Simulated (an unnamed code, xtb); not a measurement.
One start, two levels: CH7FSi2, drawn as C[Si@@H](F)[SiH3].

```xyz
11

F     -1.6961     0.7303     1.3107
Si     0.1943     1.2113    -1.2451
C      0.4972    -1.1600     1.1022
Si    -0.8016    -0.1691     0.1998
H      1.0896     2.1189    -0.5124
H     -0.8265     1.9937    -1.9576
H      0.9758     0.4241    -2.2102
H      1.0859    -1.7502     0.3702
H      1.1723    -0.4718     1.6508
H      0.0048    -1.8467     1.8207
H     -1.6956    -1.0806    -0.5291
```
Charge 0, spin multiplicity 1.

With GFN2-xTB as run in xtb 6.7.1 the first stationary point (very flat minimum (lowest mode 16 cm⁻¹; its symmetry is not resolved)) lies 0.255 eV below the start; the intended bonds are there; point group C1.

### Question
What does PBE0/def2-TZVP, restricted (unnamed code) give from the same start?

### Answer
The same connectivity: the first stationary point (minimum) lies 0.215 eV below the start; the intended bonds are there; point group C1.
Bonds (Å): F1–Si4 1.611, Si2–Si4 2.348, Si2–H5 1.489, Si2–H6 1.487, Si2–H7 1.490, C3–Si4 1.861, C3–H8 1.094, C3–H9 1.092, C3–H10 1.093, Si4–H11 1.489; angles (°): Si4–Si2–H5 110.8, Si4–Si2–H6 111.1, Si4–Si2–H7 109.1, H5–Si2–H6 108.9, H5–Si2–H7 108.3, H6–Si2–H7 108.5, Si4–C3–H8 110.1, Si4–C3–H9 111.5, Si4–C3–H10 110.5, H8–C3–H9 108.2, H8–C3–H10 108.0, H9–C3–H10 108.4, F1–Si4–Si2 108.3, F1–Si4–C3 108.7 (the first ones only).  Bonds are judged by distance (1.2 times the sum of covalent radii, 1.32 for bridging hydrogen, 1.5 where pieces are held stiffly; atoms across a flat four-ring of two O, N, S or halogen bridges, and doubly bridged s-block atoms, are not joined).
